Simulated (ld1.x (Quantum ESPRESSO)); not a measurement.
## arsenic (As) TM: all-electron and pseudo phase curves

arsenic (As), norm-conserving Troullier–Martins (Kleinman–Bylander form), made with ld1.x (Quantum ESPRESSO) 7.5 (LDA (PZ), non-relativistic). Core [Ar], reference 3d10 4s2 4p2 (charge +1). Waves: 4s (bound): rc 1.35 bohr; 4p (bound): rc 1.50 bohr; 3d (bound): rc 0.95 bohr. Local part: all-electron potential smoothed inside 1.20 bohr (lloc = -2). Core correction: none.

The phase is arctan(r·u′/u) with u = r·R(r), unwrapped; energies in Ry, scanned from -6 to 5 Ry. A pole is an energy at which the radial function vanishes at the test radius. The pseudo phase is shifted by a multiple of π to meet the all-electron one at the reference energy, and phase errors are pseudo minus all-electron; the curves can meet again beyond the range given. Levels narrower than the energy grid can be missing from the lists of poles.

```json
{"channel": "s", "radius (bohr)": "1.64", "reference energy (Ry)": "-1.70", "poles, all-electron": "4.25", "poles, pseudo": "0.93", "unbroken range about the reference energy with phases within 0.05 rad": "below -0.3", "phase error 1 Ry above the reference energy (rad)": "-0.028"}
{"channel": "p", "radius (bohr)": "1.64", "reference energy (Ry)": "-1.00", "poles, all-electron": "none", "poles, pseudo": "3.70", "unbroken range about the reference energy with phases within 0.05 rad": "below 0.6", "phase error 1 Ry above the reference energy (rad)": "-0.025"}
{"channel": "d", "radius (bohr)": "1.64", "reference energy (Ry)": "-3.80", "poles, all-electron": "-3.57", "poles, pseudo": "-3.57", "unbroken range about the reference energy with phases within 0.05 rad": "below 0.7", "phase error 1 Ry above the reference energy (rad)": "+0.003"}
```

Phases in the p channel:

| E (Ry) | all-electron | pseudo |
| --- | --- | --- |
| -6.00 | 1.278 | 1.265 |
| -5.74 | 1.268 | 1.255 |
| -5.48 | 1.258 | 1.245 |
| -5.22 | 1.246 | 1.234 |
| -4.96 | 1.234 | 1.222 |
| -4.70 | 1.220 | 1.208 |
| -4.44 | 1.205 | 1.194 |
| -4.18 | 1.188 | 1.177 |
| -3.92 | 1.169 | 1.158 |
| -3.66 | 1.148 | 1.137 |
| -3.40 | 1.123 | 1.113 |
| -3.14 | 1.095 | 1.086 |
| -2.88 | 1.062 | 1.054 |
| -2.62 | 1.024 | 1.016 |
| -2.36 | 0.979 | 0.972 |
| -2.10 | 0.923 | 0.918 |
| -1.84 | 0.856 | 0.852 |
| -1.58 | 0.772 | 0.770 |
| -1.32 | 0.667 | 0.666 |
| -1.06 | 0.535 | 0.534 |
| -0.80 | 0.368 | 0.368 |
| -0.54 | 0.167 | 0.162 |
| -0.28 | -0.062 | -0.075 |
| -0.02 | -0.298 | -0.322 |
| 0.24 | -0.517 | -0.553 |
| 0.50 | -0.704 | -0.750 |
| 0.76 | -0.856 | -0.909 |
| 1.02 | -0.976 | -1.035 |
| 1.28 | -1.072 | -1.135 |
| 1.54 | -1.148 | -1.215 |
| 1.80 | -1.210 | -1.281 |
| 2.06 | -1.262 | -1.336 |
| 2.32 | -1.305 | -1.384 |
| 2.58 | -1.341 | -1.425 |
| 2.84 | -1.372 | -1.463 |
| 3.10 | -1.399 | -1.497 |
| 3.36 | -1.423 | -1.530 |
| 3.62 | -1.445 | -1.561 |
| 3.88 | -1.464 | -1.592 |
| 4.14 | -1.481 | -1.624 |
| 4.40 | -1.497 | -1.658 |
| 4.66 | -1.511 | -1.696 |
| 4.92 | -1.524 | -1.739 |

Timing: the calculation behind this took 1.9 s of wall time on one thread (processor not recorded).
